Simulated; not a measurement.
The numbers below are computed, except where a source is named.
Np81+, configuration [Ne] 3s2. Level of theory: Dirac Kohn-Sham, exchange-only PBE, spin-unpolarised, spherical densities, finite nucleus; Fermi nuclear charge, rms radius 5.7436 fm (a radial shooting solver on a logarithmic mesh with Libxc functionals).

Radial electron density D(r) = 4 pi r^2 rho(r):

```
   r/bohr * D(r) (the largest magnitude, 151, reaches the edge; | marks zero)
0.0007413 |     *
0.0008225 |      *
0.0009127 |       *
 0.001021 |        *
 0.001133 |         *
 0.001257 |           *
 0.001406 |             *
  0.00156 |              *
 0.001731 |                *
 0.001921 |                  *
 0.002148 |                     *
 0.002384 |                       *
 0.002645 |                          *
 0.002958 |                             *
 0.003283 |                                *
 0.003642 |                                   *
 0.004042 |                                      *
 0.004521 |                                         *
 0.005016 |                                            *
 0.005566 |                                              *
 0.006225 |                                                *
 0.006908 |                                                 *
 0.007665 |                                                  *
 0.008505 |                                                  *
 0.009513 |                                                  *
  0.01056 |                                                 *
  0.01171 |                                               *
   0.0131 |                                             *
  0.01454 |                                           *
  0.01613 |                                         *
   0.0179 |                                        *
  0.02002 |                                        *
  0.02221 |                                         *
  0.02465 |                                          *
  0.02757 |                                             *
  0.03059 |                                                 *
  0.03394 |                                                    *
  0.03766 |                                                      *
  0.04212 |                                                      *
  0.04674 |                                                    *
  0.05186 |                                                *
  0.05801 |                                         *
  0.06437 |                                  *
  0.07142 |                          *
  0.07925 |                    *
  0.08864 |               *
  0.09836 |           *
   0.1091 |         *
   0.1221 |        *
   0.1355 |       *
   0.1503 |     *
   0.1668 |    *
   0.1865 |  *
    0.207 | *
   0.2297 |*
   0.2569 *
    0.285 *
   0.3163 *
   0.3509 *
   0.3925 *
   0.4356 *
```

D(r) has 2 maxima, at r = 0.00830, 0.0405 bohr, and minima at 0.0195 bohr, inside which lie 2.18 electrons.

Time and hardware: the calculation behind this took 0.03 s of wall time on one thread (processor not recorded).
